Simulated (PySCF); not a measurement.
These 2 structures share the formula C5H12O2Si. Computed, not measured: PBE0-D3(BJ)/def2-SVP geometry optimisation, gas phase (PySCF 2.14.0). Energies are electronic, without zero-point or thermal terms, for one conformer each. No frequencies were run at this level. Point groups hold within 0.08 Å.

Question: Order them by energy at this level, lowest first, and give relative energies in kJ/mol.
A. `[CH3:1][CH2:2][CH2:3][CH2:4][C:5](=[O:6])[O:7][SiH3:8]` with C1–C2–C3–C4 180°, C2–C3–C4–C5 178°, C3–C4–C5–O6 -7°, C4–C5–O7–Si8 178°
B. `[CH3:1][CH2:2][SiH:3]1[O:4][CH2:5][CH2:6][CH2:7][O:8]1` with C1–C2–Si3–O4 58°, C2–Si3–O4–C5 -150°, Si3–O4–C5–C6 48°, O4–C5–C6–C7 -59°, C5–C6–C7–O8 58°

Answer: B (0.0), A (76.4).

As drawn, the lower has an Si–C bond, which the higher lacks; the higher has a C=O bond and a C(=O)–O unit, which the lower lacks.

| SMILES | E (Eh) | E rel (kJ/mol) | dipole (D) | point group | A, B, C (MHz) |
| --- | --- | --- | --- | --- | --- |
| CC[SiH]1OCCCO1 | -636.92483 | 0.0 | 1.17 | – | 2789, 1284, 1164 |
| CCCCC(=O)O[SiH3] | -636.89572 | 76.4 | 1.49 | near Cs | 7405, 556.9, 528.3 |

Q: How do the relative energies change in single points at PBE0/pcSseg-1 (no added dispersion term) on the same geometries?

A: 
```
          SMILES  PBE0-D3(BJ)/def2-SVP (kJ/mol)  PBE0/pcSseg-1 (kJ/mol)  shift
  CC[SiH]1OCCCO1                            0.0                     0.0    0.0
CCCCC(=O)O[SiH3]                           76.4                    70.8   -5.6
```

Each column counts from its own lowest isomer. The order is unchanged; the largest shift is 5.6 kJ/mol.

Wall time of the runs with 20 atoms in the input: PBE0/pcSseg-1 NMR shielding (2 runs), 45 to 56 s each; PBE0-D3(BJ)/def2-SVP geometry optimisation (2 runs), 2.7 to 2.8 min each. They ran on one thread of AMD EPYC 7R43 or Arm Neoverse N1. The times give a sense of scale, and aren't a controlled comparison. The hosts were shared with other jobs, which can slow a run.
